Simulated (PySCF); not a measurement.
Isomers of C3H9As, mass 119.992 u with the commonest isotopes. Level of theory: PySCF, PBE0-D3(BJ)/def2-SVP geometry optimisation, gas phase. One conformer each, none proved a minimum here; rigid rotors.

Problem. Order these by rotational constant C, largest first.
A. `[CH3:1][CH2:2][CH2:3][AsH2:4]` with C1–C2–C3–As4 64°, C2–C3–As4–H 162° and 69°
B. `C[As](C)C` (trimethyl arsine)
C. `[CH3:1][CH:2]([CH3:3])[AsH2:4]` with C1–C2–As4–H 44° and -49°
D. `[CH3:1][CH2:2][AsH:3][CH3:4]` with C1–C2–As3–C4 -168°

Solution. B (3423 MHz), D (2251 MHz), C (2199 MHz), A (1955 MHz).

Problem. Order these by radius of gyration √(Σ m r²/M), largest first.
A. `[CH3:1][CH:2]([CH3:3])[AsH2:4]` with C1–C2–As4–H 44° and -49°
B. `[CH3:1][CH2:2][AsH:3][CH3:4]` with C1–C2–As3–C4 -168°
C. `[CH3:1][CH2:2][CH2:3][AsH2:4]` with C1–C2–C3–As4 64°, C2–C3–As4–H 162° and 69°
D. trimethyl arsine, `C[As](C)C`

Solution. C (1.499 Å), A (1.414 Å), B (1.390 Å), D (1.228 Å).

Problem. Order these by out-of-plane moment Σ m c² = (Ia + Ib − Ic)/2, smallest first.
A. `[CH3:1][CH2:2][CH2:3][AsH2:4]` with C1–C2–C3–As4 64°, C2–C3–As4–H 162° and 69°
B. `C[As](C)C` (trimethyl arsine)
C. `[CH3:1][CH2:2][AsH:3][CH3:4]` with C1–C2–As3–C4 -168°
D. `[CH3:1][CH:2]([CH3:3])[AsH2:4]` with C1–C2–As4–H 44° and -49°

Solution. C (7.47 u·Å²), D (10.05 u·Å²), A (11.25 u·Å²), B (33.41 u·Å²).

```tsv
SMILES	point group	Ia (u·Å²)	Ib (u·Å²)	Ic (u·Å²)	κ	μa (D)	μb (D)	μc (D)
CC(C)[AsH2]	–	66.87	183.11	229.87	-0.79	1.08	0.30	0.07
C[As](C)C	–	107.21	107.24	147.63	1.00	0.00	0.00	1.03
CC[AsH]C	C1	50.58	188.84	224.49	-0.89	0.17	1.09	0.23
CCC[AsH2]	C1	49.52	231.52	258.54	-0.94	0.77	0.81	0.04
```

Time and hardware: 4 timed runs behind this (PBE0-D3(BJ)/def2-SVP geometry optimisation; inputs of 13 atoms) needed 20 to 75 s of wall time each, on one thread of various Arm Neoverse processors (where recorded). Some hosts were shared with other jobs.
